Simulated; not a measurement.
Computed with an electronic-structure code on PBE0-D4/def2-TZVP structures; ΔE is electronic, products minus reactants. CBS: MP2 limit from def2 TZ/QZ plus the TZ coupled-cluster correction, frozen cores. This one scheme is used for every species. DFT in def2-TZVPP. One conformer a species, not always the lowest.

Consider the formal exchange of groups at the Si–B bond: `O=C[SiH2]BO` + `F[SiH3]` → `O=C[SiH2][SiH2]F` + `BO`.

```csv
species,ωB97M-V energy (Eh)
`O=C[SiH2]BO`,-505.91524
`F[SiH3]`,-391.18654
`O=C[SiH2][SiH2]F`,-795.19279
`BO`,-101.90653
```

Work out ΔE.

ΔE = (-795.19279) + (-101.90653) − (-505.91524) − (-391.18654) = 0.00246 Eh = +6.5 kJ/mol. CCSD(T)/CBS gives +5.6 kJ/mol.

Largest T1 diagnostic among the species: 0.017.

In def2-TZVPP, CCSD(T) changes the Hartree–Fock value by +10.4 kJ/mol (the triples alone add +2.2 kJ/mol) and MP2 changes it by +10.5 kJ/mol.

Wall times of runs on species here: CCSD(T)/def2-TZVPP single point (4 runs), 1.4 s to 2.3 min each. They ran on 2 to 4 threads of Arm Neoverse V1 (where recorded). Some shared hosts; development build.
